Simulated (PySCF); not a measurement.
A GIAO shielding run with PySCF (density fitting, scalar relativity only through the core potential, gas phase) on SMILES [H][Zr+]1234([H])([H])<-[cH]5[cH]->1[cH]->2[cH-]->3[cH]->45, C5H8Zr:

```
$ OMP_NUM_THREADS=1 python probes_run.py task.json out

{"job": {"kind": "nmr", "xc": "PBE0", "basis": {"default": "pcSseg-1", "Zr": "def2-TZVP"}}, "charge": 0, "multiplicity": 1}
Zr    -0.018669    -0.001248    -1.432296
C     -1.190703    -0.086167     0.744792
C     -0.443035     1.116855     0.743670
C      0.929043     0.766864     0.713499
C      1.026502    -0.645868     0.710374
C     -0.287104    -1.176169     0.733947
H     -2.278187    -0.161598     0.728962
H     -0.848688     2.126225     0.757786
H      1.767627     1.462034     0.676896
H      1.952890    -1.217805     0.678321
H     -0.557552    -2.230417     0.734537
H      1.769637    -0.008412    -1.962058
H     -0.912670     1.569862    -1.881353
H     -0.928531    -1.557994    -1.903888
```

Hardware: 1 thread of an Intel Xeon 6975P-C, shared host. The job also computes population analyses, field gradients, ring-centre shieldings.

Problem. How large is the calculation?

Solution. 50 electrons, 165 basis functions and 898 auxiliary functions.

Problem. How long does it take, and how much memory does it need?

Solution. 22 s of wall time, with 13 SCF cycles and 5 response iterations; peak memory 0.98 GiB. Times on a shared host scatter by some tens of per cent.

Problem. And these other runs on the same molecule and hardware: GIAO shielding at B3LYP/pcSseg-1 (def2-TZVP on Zr)?

Solution. B3LYP/pcSseg-1 (def2-TZVP on Zr): 165 functions, 16 s.
